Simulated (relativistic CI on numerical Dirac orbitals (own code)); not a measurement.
Judd-Ofelt analysis for Es⁴⁺

Calculated at this level of theory: Dirac-Coulomb-Breit CI, KLI orbitals optimised for each configuration, QED by a radiative potential, unscaled Slater integrals (own radial code, finite nucleus).

Configuration 5f⁹ alone, in intermediate coupling. Take Ω₂ = 0.4, Ω₄ = 4.37, Ω₆ = 5.64 (10⁻²⁰ cm²) and refractive index n = 1.85 as given. A_ED = 64π⁴e²ν³ n(n² + 2)²/[27h(2J + 1)] Σ Ω_λ |U^λ|², in Gaussian units with ν in cm⁻¹, and A_MD is n³ times the free-ion magnetic-dipole rate; a dash marks a rate that is forbidden or under 2 % of the level's free-ion decay.

Emitting level ⁴K°17/2 at 25523 cm⁻¹ (radiative decay alone: multiphonon quenching in a host is left out, and the level can lie too high or too low):

```csv
To,ν (cm⁻¹),U² squared,U⁴ squared,U⁶ squared,Free-ion A(M1) (s⁻¹)
⁶H°15/2,25523,0.0641,0.0298,0.4309,8.02
⁶H°13/2,16466,0.0102,0.0225,0.0001,-
⁶F°11/2,16080,0.0000,0.0014,0.0861,-
⁴F°9/2,15817,0.0000,0.2890,0.0563,-
⁶H°11/2,11503,0.0000,0.0531,0.0164,-
⁶H°9/2,9765,0.0000,0.0363,0.0029,-
⁶F°7/2,8507,0.0000,0.0000,0.0100,-
⁶F°3/2,8323,0.0000,0.0000,0.0000,-
⁶H°7/2,7467,0.0000,0.0000,0.0271,-
⁶H°5/2,6010,0.0000,0.0000,0.0246,-
²K°15/2,5743,0.2291,0.0405,0.6290,2.33
⁶F°5/2,4959,0.0000,0.0000,0.0017,-
⁶F°1/2,4030,0.0000,0.0000,0.0000,-
```

Problem. Give the rates, branching ratios and the radiative lifetime.

Solution. The rates are:

| To | λ (nm) | A_ED (s⁻¹) | A_MD (s⁻¹) | β (%) |
| --- | --- | --- | --- | --- |
| ⁶H°15/2 | 392 | 10400 | 50.8 | 80.7 |
| ⁶H°13/2 | 607 | 111 | 0 | 0.9 |
| ⁶F°11/2 | 622 | 497 | 0 | 3.8 |
| ⁴F°9/2 | 632 | 1520 | 0 | 11.7 |
| ⁶H°11/2 | 869 | 120 | 0 | 0.9 |
| ⁶H°9/2 | 1024 | 39.5 | 0 | 0.3 |
| ⁶F°7/2 | 1176 | 8.44 | 0 | 0.1 |
| ⁶F°3/2 | 1201 | 0 | 0 | 0.0 |
| ⁶H°7/2 | 1339 | 15.4 | 0 | 0.1 |
| ⁶H°5/2 | 1664 | 7.31 | 0 | 0.1 |
| ²K°15/2 | 1741 | 176 | 14.8 | 1.5 |
| ⁶F°5/2 | 2016 | 0.288 | 0 | 0.0 |
| ⁶F°1/2 | 2481 | 0 | 0 | 0.0 |

τ_rad = 7.69e-05 s. Computed level positions enter as ν³, so measured ones would change the rates. For the strongest line (392 nm) and an assumed effective width Δλ = 4.6 nm (300 cm⁻¹), the Füchtbauer-Ladenburg formula σ = λ⁴A/(8πcn²Δλ) gives a peak emission cross-section of 2.1 × 10⁻²⁰ cm².

Timing: the run behind this took 0.21 s (wall time) on one thread (processor not recorded).
